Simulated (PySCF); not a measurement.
Al(H)(F)2(AsH3) (AlAsF₂H₄), SMILES [AsH3].[AlH]([F])[F] (of its parts, which are bonded in the computed structure), neutral, multiplicity 1. Atoms are numbered in the order given.

```xyz
8

Al     1.3571     0.4520     0.0000
H      1.4995     2.0166     0.0000
F      1.6145    -0.4008     1.4189
F      1.6145    -0.4008    -1.4189
As    -1.2786    -0.0032     0.0000
H     -2.1681     0.4458    -1.1397
H     -1.6723    -1.4637     0.0000
H     -2.1681     0.4458     1.1397
```

Coordinates come from a B3LYP-D3(BJ)/def2-SVP optimisation. The structure was generated by enumeration; whether it is a known compound was not checked.

Calculation: TDA-PBE/def2-SVPD in PySCF 2.14.0.

Vertical excitations. The molecule is in vacuum. State labels are in the subgroup Cs.

```json
[
 {"state": "S1", "symmetry": "A'", "energy (eV)": "6.07", "λ (nm)": "204", "f": "0.011", "main pairs": "HOMO→LUMO 90 %"},
 {"state": "S2", "symmetry": "A\"", "energy (eV)": "6.19", "λ (nm)": "200", "f": "0.001", "main pairs": "HOMO→LUMO+1 96 %"},
 {"state": "S3", "symmetry": "A'", "energy (eV)": "6.35", "λ (nm)": "195", "f": "0.160", "main pairs": "HOMO→LUMO+2 88 %"},
 {"state": "S4", "symmetry": "A'", "energy (eV)": "7.10", "λ (nm)": "175", "f": "0.009", "main pairs": "HOMO−1→LUMO 83 %"},
 {"state": "S5", "symmetry": "A\"", "energy (eV)": "7.24", "λ (nm)": "171", "f": "0.000", "main pairs": "HOMO−2→LUMO 96 %"},
 {"state": "S6", "symmetry": "A'", "energy (eV)": "7.27", "λ (nm)": "171", "f": "0.033", "main pairs": "HOMO−1→LUMO+2 85 %"},
 {"state": "S7", "symmetry": "A\"", "energy (eV)": "7.36", "λ (nm)": "168", "f": "0.025", "main pairs": "HOMO−1→LUMO+1 82 %"},
 {"state": "S8", "symmetry": "A'", "energy (eV)": "7.39", "λ (nm)": "168", "f": "0.009", "main pairs": "HOMO−2→LUMO+1 87 %"},
 {"state": "S9", "symmetry": "A\"", "energy (eV)": "7.46", "λ (nm)": "166", "f": "0.000", "main pairs": "HOMO−3→LUMO 98 %"},
 {"state": "S10", "symmetry": "A\"", "energy (eV)": "7.47", "λ (nm)": "166", "f": "0.005", "main pairs": "HOMO−2→LUMO+2 94 %"},
 {"state": "T1", "symmetry": "A'", "energy (eV)": "5.63", "λ (nm)": "220", "f": "0", "main pairs": "HOMO→LUMO 97 %"},
 {"state": "T2", "symmetry": "A\"", "energy (eV)": "5.80", "λ (nm)": "214", "f": "0", "main pairs": "HOMO→LUMO+1 95 %"},
 {"state": "T3", "symmetry": "A'", "energy (eV)": "5.96", "λ (nm)": "208", "f": "0", "main pairs": "HOMO→LUMO+2 98 %"},
 {"state": "T4", "symmetry": "A'", "energy (eV)": "6.61", "λ (nm)": "188", "f": "0", "main pairs": "HOMO−1→LUMO 87 %"}
]
```
Triplets are in the Tamm–Dancoff approximation.
